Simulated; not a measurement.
```yaml
crystal:
  periodic: [true, true, true]
  atoms:
    - {symbol: Mg, position_ang: [1.186589, -0.409783, 0.653903]}
    - {symbol: Te, position_ang: [-0.513204, -0.982236, -1.216382]}
    - {symbol: Te, position_ang: [-0.673384, 1.392010, 0.562479]}
basis:
  gaussian: {orbitals: def2-TZVP}
total_charge: -1
magnetization: {spin_polarized: true, initial_magnetization: 1}
hamiltonian: {xc: {name: wB97X}, pseudopotentials: {relativity: none}}
scf: {omitted_lower_state_checks: [starts]}
```

```sh
$ dft run in.yaml --threads 4 --pin off --events-out ev --progress --plain --max-ram 3916MiB
```

Task: Predict how the program answers.

Result: The program refused the input. The species is marked periodic without a cell.
```
Error: YAML parse error: error: line 2 column 3: crystal: missing field `lattice` (a structure is typed as `lattice` and `atoms`, a molecule's as `atoms` in Å alone, or read from a run's directory, `checkpoint`)
 --> <input>:2:3
1 | crystal:
2 |   periodic: [true, true, true]
3 |   atoms:
4 |     - {symbol: Mg, position_ang: [1.186589, -0.409783, 0.653903]}
```

Time and hardware: the run behind this (3 atoms in its input) lasted 0.05 s of wall time on 4 threads of Arm Neoverse V2. The host was shared, and the program was a development build.
